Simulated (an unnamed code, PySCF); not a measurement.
Sb(Me)2(TeH) (C2H7SbTe), SMILES [CH3][Sb]([CH3])[TeH]. Atoms are numbered in the order given.

```xyz
11

Sb     0.7580     0.3432     0.8042
C      2.2520    -0.8116    -0.2713
H      2.1327    -1.8764    -0.0289
H      3.2516    -0.4775     0.0456
H      2.1484    -0.6700    -1.3559
C      1.1220     2.1524    -0.3434
H      0.3205     2.8768    -0.1446
H      1.1565     1.9319    -1.4192
H      2.0851     2.5820    -0.0286
Te    -1.3941    -0.5153    -0.7300
H     -2.2972    -0.8234     0.6340
```
Charge 0, spin multiplicity 1.

Geometry: PBE0-D3(BJ)/def2-SVP. The structure was generated by enumeration; whether it is a known compound was not checked. The def2 effective core potentials stand for the cores of Sb, Te; spin–orbit coupling is left out.

Two levels are set side by side: PBE-D3(BJ)/def2-SVP (unnamed code) and PBE0-D3(BJ)/def2-SVP (unnamed code). Each level has its own optimised geometry; the coordinates shown are those of the second. Frequencies come from the Hessian of PySCF at each geometry. Differences are taken from unrounded values.

```json
[
 {"quantity": "mean bond length (Å)", "PBE0-D3(BJ)": "1.539"},
 {"quantity": "bond Sb1–C2 (Å)", "PBE0-D3(BJ)": "2.173"},
 {"quantity": "bond Sb1–C6 (Å)", "PBE0-D3(BJ)": "2.173"},
 {"quantity": "bond Sb1–Te10 (Å)", "PBE0-D3(BJ)": "2.779"},
 {"quantity": "bond C2–H3 (Å)", "PBE0-D3(BJ)": "1.099"},
 {"quantity": "bond C2–H4 (Å)", "PBE0-D3(BJ)": "1.101"},
 {"quantity": "bond C2–H5 (Å)", "PBE0-D3(BJ)": "1.099"},
 {"quantity": "bond C6–H7 (Å)", "PBE0-D3(BJ)": "1.099"},
 {"quantity": "bond C6–H8 (Å)", "PBE0-D3(BJ)": "1.099"},
 {"quantity": "bond C6–H9 (Å)", "PBE0-D3(BJ)": "1.101"},
 {"quantity": "bond Te10–H11 (Å)", "PBE0-D3(BJ)": "1.665"},
 {"quantity": "highest harmonic wavenumber (cm⁻¹)", "PBE0-D3(BJ)": "3198"},
 {"quantity": "mean harmonic wavenumber (cm⁻¹)", "PBE0-D3(BJ)": "1291"},
 {"quantity": "zero-point energy (kcal/mol)", "PBE0-D3(BJ)": "49.83"}
]
```

Problem. What does PBE-D3(BJ) give, and how far is it from PBE0-D3(BJ)? (The exact figures need the calculation; the answer reports its results.)

Solution. 
```csv
quantity,PBE-D3(BJ),PBE-D3(BJ) minus PBE0-D3(BJ)
mean bond length (Å),1.553,0.015
bond Sb1–C2 (Å),2.199,0.026
bond Sb1–C6 (Å),2.199,0.026
bond Sb1–Te10 (Å),2.810,0.031
bond C2–H3 (Å),1.106,0.008
bond C2–H4 (Å),1.108,0.008
bond C2–H5 (Å),1.106,0.008
bond C6–H7 (Å),1.106,0.008
bond C6–H8 (Å),1.106,0.008
bond C6–H9 (Å),1.108,0.008
bond Te10–H11 (Å),1.682,0.017
highest harmonic wavenumber (cm⁻¹),3112,-86
mean harmonic wavenumber (cm⁻¹),1247,-44
zero-point energy (kcal/mol),48.12,-1.71
```

GGA bonds tend to be longer and softer than those of functionals with exact exchange. Differences between two approximate levels are no errors against the true value.
